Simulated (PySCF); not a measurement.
## Two structures, one formula

The two ends of one reaction step of CH$_{4}$O$_{2}$Si, singlet (PBE0-D4/def2-TZVP).

A:

```xyz
8
angstrom
Si -0.5182 -0.6987 -1.1510
H 0.6424 0.1945 -0.8945
H -0.4930 -1.1250 -2.5730
H -1.7766 0.0366 -0.8729
H -0.4250 -1.8906 -0.2720
O -0.1210 0.5718 2.1244
C 0.8534 1.1628 1.9229
O 1.8269 1.7536 1.7227
```

B:

```csv
atom,x (Å),y (Å),z (Å)
Si1,-0.9162,-0.6586,-0.2684
H2,1.4785,0.7751,-0.5710
H3,-0.3030,-0.6201,-1.6215
H4,-2.2642,-0.0505,-0.2865
H5,-0.9706,-2.0463,0.2417
O6,0.0336,0.2366,0.7746
C7,1.1735,0.8814,0.4863
O8,1.7891,1.5032,1.2892
```

Program: PySCF 2.14 with density fitting (its default auxiliary sets; JK sets also for MP2 and CCSD(T)). Basis: def2-TZVPP. Cores are frozen in the correlated methods. B3LYP uses VWN-RPA correlation.

Question: Which structure is lower at CCSD(T), and by how much? (Judge from chemistry; the value comes from the calculation.)

Answer: By the calculation: B, by 38.6 kJ/mol (electronic energy, against the other). By their contacts, A is a complex of SiH₄ + CO₂ and B is CH₄O₂Si ([O][CH][O][SiH3]).

All methods give the same order:

```json
{"method": "SPW92", "E(B) − E(A) (kJ/mol)": "-68.7"}
{"method": "PBE-D4", "E(B) − E(A) (kJ/mol)": "-32.4"}
{"method": "r2SCAN-D4", "E(B) − E(A) (kJ/mol)": "-38.9"}
{"method": "PBE0-D4", "E(B) − E(A) (kJ/mol)": "-44.5"}
{"method": "B3LYP-D4", "E(B) − E(A) (kJ/mol)": "-38.7"}
{"method": "BHLYP-D4", "E(B) − E(A) (kJ/mol)": "-53.3"}
{"method": "wB97M-V", "E(B) − E(A) (kJ/mol)": "-46.4"}
{"method": "HF", "E(B) − E(A) (kJ/mol)": "-34.4"}
{"method": "MP2", "E(B) − E(A) (kJ/mol)": "-36.0"}
{"method": "CCSD", "E(B) − E(A) (kJ/mol)": "-42.7"}
{"method": "CCSD(T)", "E(B) − E(A) (kJ/mol)": "-38.6"}
```

No T1 diagnostic of these runs exceeds 0.016.

Labels in which every atom is bracketed show which atoms are joined, not bond orders.

For scale, one of the runs: CCSD(T)/def2-TZVPP, 191 basis functions, launched by `OMP_NUM_THREADS=4 python run.py`. Time: 5.4 min of wall clock on 4 CPU threads of an Arm Neoverse V2; the host was shared. Peak host memory: 2.2 GiB.
